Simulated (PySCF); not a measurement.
The PySCF input:
```python
from pyscf import gto, scf, dft

mol = gto.Mole()
mol.atom = '''
    C     0.00128034   -0.21316871   -1.07804677
    Cl   -0.00067229    0.11193254    0.56607046
    H     0.94272613   -0.30818573   -1.57707968
    H    -0.93897920   -0.31565514   -1.57783752
'''
mol.basis = '6-31g*'
mol.spin = 1
mol.verbose = 4
mol.build()

mf = dft.UKS(mol)
mf.xc = 'b3lyp'
mf = mf.density_fit(auxbasis='def2-universal-jkfit')
mf.kernel()
```

Estimate the nuclear repulsion energy that DF-B3LYP/6-31G* (PySCF) returns for this input.

45.9864 Eh

Give the HOMO energy at the level DF-B3LYP/6-31G*.

-5.73 eV

What is the computed <S^2> (DF-B3LYP/6-31G*)?

0.754

What total energy does DF-B3LYP/6-31G* give?

-499.4333 Eh

These values belong to the state on which the SCF converged, which isn't shown to be the lowest.
